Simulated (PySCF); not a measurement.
Protons, H atoms and electrons added to or taken from c1ccncc1. Isolated molecules, 0 K electronic values unless said otherwise. One relaxed conformer stands for each flexible species; it need not be the lowest. Strings in code marks are SMILES.

The LUMO from two functionals at the same geometries (PBE0-D4/def2-TZVP), both in PySCF: PBE-D3(BJ)/def2-TZVP and B3LYP-D3(BJ)/def2-TZVP. B3LYP has the VWN-RPA correlation part, as in Gaussian. 

```tsv
species	PBE-D3(BJ)/def2-TZVP (eV)
proton added at C1 (`C1=CC[CH+]C=N1` (not the most basic site))	-10.28
proton added at C2 (`C1N=CC[CH+]C=1` (not the most basic site))	-9.88
proton added at C3 (`C1=C[N+]CC=C1` (not the most basic site))	-10.09
proton added at N4 (`c1cc[nH+]cc1`)	-7.91
```

### Question
What does B3LYP-D3(BJ)/def2-TZVP give for each?

### Answer

- proton added at C1 (`C1=CC[CH+]C=N1` (not the most basic site)): -9.64
- proton added at C2 (`C1N=CC[CH+]C=1` (not the most basic site)): -9.17
- proton added at C3 (`C1=C[N+]CC=C1` (not the most basic site)): -9.42
- proton added at N4 (`c1cc[nH+]cc1`): -7.18
Over these rows, drawn at random from the members with no instability flagged (it was tested for open shells, ions and some series alone), PBE minus B3LYP-D3(BJ): mean -0.69 eV, from -0.73 eV to -0.64 eV.
